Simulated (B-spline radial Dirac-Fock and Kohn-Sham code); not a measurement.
Level of theory: Dirac-Fock densities; a radial finite-basis atomic code.

**Question.** This computed X-ray form factor belongs to an atom or ion in its tabulated ground configuration. Which?

```
sin θ/λ (Å⁻¹)      f₀
         0.07  20.668
         0.09  20.457
         0.14  19.728
         0.21  18.323
         0.73   8.271
         1.69   4.124
         2.57   2.110
         3.18   1.539
         3.92   1.235
```

**Answer.** Fe⁵⁺, with 21 electrons in [Ar] 3d3. f₀ tends to the number of electrons as s goes to zero, which the first rows give only roughly, and the rate of fall reflects the nuclear charge, 26.

**Question.** This computed X-ray form factor belongs to an atom or ion in its tabulated ground configuration. Which?

```
sin θ/λ (Å⁻¹)      f₀
         0.06  46.648
         0.11  45.839
          0.2  43.387
         0.46  33.029
         0.57  28.869
          0.7  24.803
         2.44   7.389
          3.7   4.668
         4.55   3.782
```

**Answer.** Ce¹¹⁺, with 47 electrons in [Kr] 4d10 5s1. f₀ tends to the number of electrons as s goes to zero, which the first rows give only roughly, and the rate of fall reflects the nuclear charge, 58.

**Question.** This computed X-ray form factor belongs to an atom or ion in its tabulated ground configuration. Which?

```
sin θ/λ (Å⁻¹)      f₀
         0.08  40.875
         0.24  39.894
         0.36  38.583
         0.55  35.726
         1.03  26.909
         1.93  16.080
         2.38  13.338
         5.49   4.747
         6.76   3.913
```

**Answer.** Tl⁴⁰⁺, with 41 electrons in [Kr] 4d5. f₀ tends to the number of electrons as s goes to zero, which the first rows give only roughly, and the rate of fall reflects the nuclear charge, 81.

**Question.** This computed X-ray form factor belongs to an atom or ion in its tabulated ground configuration. Which?

| sin θ/λ (Å⁻¹) | f₀ |
| --- | --- |
| 0.1 | 31.946 |
| 0.15 | 31.879 |
| 0.45 | 30.939 |
| 0.5 | 30.700 |
| 0.8 | 28.866 |
| 1 | 27.356 |
| 2.5 | 15.791 |
| 3 | 13.037 |
| 3.5 | 10.814 |

**Answer.** Cm⁶⁴⁺, with 32 electrons in [Ar] 3d10 4s2 4p2. f₀ tends to the number of electrons as s goes to zero, which the first rows give only roughly, and the rate of fall reflects the nuclear charge, 96.

**Question.** This computed X-ray form factor belongs to an atom or ion in its tabulated ground configuration. Which?

```tsv
sin θ/λ (Å⁻¹)	f₀
0.15	4.999
0.23	4.997
0.29	4.995
0.44	4.987
1.04	4.931
1.61	4.837
2.48	4.627
5.88	3.411
7.3	2.911
```

**Answer.** Es⁹⁴⁺, with 5 electrons in [He] 2s2 2p1. f₀ tends to the number of electrons as s goes to zero, which the first rows give only roughly, and the rate of fall reflects the nuclear charge, 99.
